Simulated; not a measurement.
All-electron atom: Br in [Ar] 3d10 4s2 4p5 (the NIST ground configuration).

Calculated with a radial shooting solver on a logarithmic mesh with Libxc functionals: Dirac Kohn-Sham, B86b exchange with PBE correlation, spin-unpolarised, spherical densities, point nucleus; open shells are shared between the two j in proportion to 2j + 1.

Energy parts (Ry):
part                        energy
total                  -5214.06840
kinetic                 5346.68244
electron-nucleus      -12592.48291
Hartree                 2217.03623
exchange-correlation    -185.30416

Orbitals (lengths in bohr, moments of r in powers of bohr; r(max) is where P^2 peaks):
| orbital | occ. | eigenvalue (Ry) | r(max) | <1/r> | small-component weight |
|---|---|---|---|---|---|
| 1s1/2 | 2 | -978.6914 | 0.02791 | 35.67 | 1.61e-02 |
| 2s1/2 | 2 | -127.3409 | 0.1593 | 7.956 | 3.18e-03 |
| 2p1/2 | 2 | -114.6679 | 0.1252 | 7.923 | 3.18e-03 |
| 2p3/2 | 4 | -111.1753 | 0.1284 | 7.663 | 3.10e-03 |
| 3s1/2 | 2 | -17.49635 | 0.4841 | 2.606 | 7.66e-04 |
| 3p1/2 | 2 | -13.09029 | 0.4754 | 2.488 | 7.15e-04 |
| 3p3/2 | 4 | -12.58788 | 0.4841 | 2.426 | 6.94e-04 |
| 3d3/2 | 4 | -4.95107 | 0.4295 | 2.162 | 5.73e-04 |
| 3d5/2 | 6 | -4.87131 | 0.4322 | 2.146 | 5.68e-04 |
| 4s1/2 | 2 | -1.48106 | 1.419 | 0.7953 | 1.12e-04 |
| 4p1/2 | 1.66667 | -0.60348 | 1.646 | 0.6403 | 7.49e-05 |
| 4p3/2 | 3.33333 | -0.56700 | 1.680 | 0.6242 | 7.18e-05 |

The highest occupied level is 4p3/2 at -7.714 eV. The density falls to 0.001 e/bohr^3 at r = 4.16 bohr.

Cost: the run behind this took 0.12 s on one thread (processor not recorded).
